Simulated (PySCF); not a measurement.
Mg(H)(iPr) (C₃H₈Mg), SMILES [CH]([MgH])(C)C. Heavy atoms are numbered as in [MgH:1][CH:3]([CH3:4])[CH3:5]. Hydrogens are named by the atom that carries them.

Coordinates come from a ωB97X-D3(BJ)/def2-SVP optimisation.

Level of theory: PBE/def2-TZVP run with PySCF.

ESP charges are fitted to the potential on shells at 1.4 to 2.0 van der Waals radii. Atomic charges (e), one atom of each kind:

```json
[
 {"atom": "Mg1 (MgH)", "ESP fit": "0.57", "IAO": "1.19", "Mulliken": "0.36", "meta-Löwdin": "1.08", "Löwdin": "0.48"},
 {"atom": "H on Mg1", "ESP fit": "-0.38", "IAO": "-0.55", "Mulliken": "-0.09", "meta-Löwdin": "-0.49", "Löwdin": "-0.18"},
 {"atom": "C3 (CH)", "ESP fit": "0.32", "IAO": "-0.66", "Mulliken": "-0.30", "meta-Löwdin": "-0.58", "Löwdin": "-0.49"},
 {"atom": "C4 (CH3)", "ESP fit": "-0.40", "IAO": "-0.42", "Mulliken": "-0.36", "meta-Löwdin": "-0.34", "Löwdin": "-0.34"},
 {"atom": "H on C3", "ESP fit": "-0.12", "IAO": "0.11", "Mulliken": "0.11", "meta-Löwdin": "0.09", "Löwdin": "0.15"},
 {"atom": "H on C4", "ESP fit": "0.08", "IAO": "0.12", "Mulliken": "0.10", "meta-Löwdin": "0.10", "Löwdin": "0.11"}
]
```
